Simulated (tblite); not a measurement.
H$_{2}$P, charge +1, singlet, at a GFN2-xTB geometry (a state made from the parent by changing its charge); tblite with IPEA1-xTB.

The tblite input:
```
$ tblite run mol.xyz --method ipea1 --charge 1 --spin 0 --json tblite.json --no-restart

# file mol.xyz
3

P      0.00298876    -0.00086836     0.11361593
H     -0.02221062     1.04462925    -0.84419066
H     -0.02262082    -1.03160389    -0.86004835
```

What the program printed (banner, timings and long lists left out):

```
xTB calculator
 | screened Coulomb repulsion
 | Coulomb electrostatics
 |  * isotropic Klopman-Ohno-Mataga-Nishimoto electrostatics
 |  * onsite third-order electrostatics
 | DFT-D3(BJ) dispersion correction

halogen bonding energy    0.0000000000000E+00 Eh
repulsion energy          2.2278460354762E-02 Eh
dispersion energy        -3.2375080774000E-04 Eh
number of electrons       6.0000000000000E+00 e
integral cutoff           4.0000000000000E+01 bohr

------------------------------------------------------------
  cycle        total energy    energy error   density error
------------------------------------------------------------
      1     -3.013796958101  -3.0357517E+00   1.8970823E-01
      2     -3.040196077708  -2.6399120E-02   4.3752910E-02
      3     -3.043367299999  -3.1712223E-03   1.7419232E-02
      4     -3.043394683467  -2.7383468E-05   4.3557476E-04
      5     -3.043395031445  -3.4797834E-07   9.0335994E-05
      6     -3.043395031505  -5.9053651E-11   3.2519094E-06
------------------------------------------------------------

electronic energy        -3.0653497410516E+00 Eh
total energy             -3.0433950315045E+00 Eh

Post processing:
 | Mayer-Wiberg bond orders

[Info] JSON dump of results written to 'tblite.json'
```
